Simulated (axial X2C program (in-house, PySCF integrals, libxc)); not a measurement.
# Working with the constants of SiAt⁺

A bond curve at the PBE0 level, two-component, was computed with an in-house all-electron X2C program for linear molecules (integrals from PySCF) (basis At dyall-cv3z [12s14p10d5f1g], Si dyall-v3z [8s7p2d1f] (cores contracted in-house)) for the state Ω = 0 (closed shell). Its fit gives Re = 2.4383 Å, ωe = 387.9 cm⁻¹, ωexe = 1.06 cm⁻¹ and αe = 4.414e-04 cm⁻¹; the masses are 209.9871 and 27.9769 u. Two-component means X2C with spin–orbit coupling and atomic mean-field Coulomb and Gaunt terms.

Find the reduced mass, Be and the force constant.

From the PBE0 values: μ = 24.6877 u. Be = 16.8576/(μ Re²) = 0.1149 cm⁻¹. k = 5.8918×10⁻⁷ μ ωe² = 2.19 mdyn/Å.

Estimate the centrifugal constant by the Kratzer relation.

D = 4Be³/ωe² = 4.03e-08 cm⁻¹.

Where do the fundamental and the first overtone lie?

ν(1←0) = ωe − 2ωexe = 385.8 cm⁻¹; ν(2←0) = 2ωe − 6ωexe = 769.4 cm⁻¹.

Estimate De from a Morse curve and compare with the computed well depth of 3.503 eV to At + Si+.

De(Morse) = ωe²/(4ωexe) = 4.400 eV against 3.503 eV computed, a ratio of 1.26. The extrapolation overshoots: the well softens faster than a Morse curve, or the lowest atomic limit lies below the one to which the curve heads.

A Morse curve ties αe to the other constants (Pekeris). How well does that hold?

αe(Morse) = 6Be²/ωe × (√(ωexe/Be) − 1) = 4.158e-04 cm⁻¹; the PBE0 curve gives 4.414e-04 cm⁻¹, a ratio of 0.94.

One determinant describes the state; a PBE0 search over occupations chose it and may have missed a lower one. Dissociation energies refer to the lowest single-determinant-based atoms at the same level and basis. A 2c atom that is not at its ground J level misses part of its spin–orbit lowering, and De is too large by that part (0.04 eV or less for light atoms). This holds for PBE0. Without a current term, density functionals place determinants with orbital angular momentum somewhat too high.

The calculation behind this (2 atoms in its input) took 7.9 s of wall time on one thread of AMD EPYC 7B13 (Zen 3). The host was shared, so the time is rough.
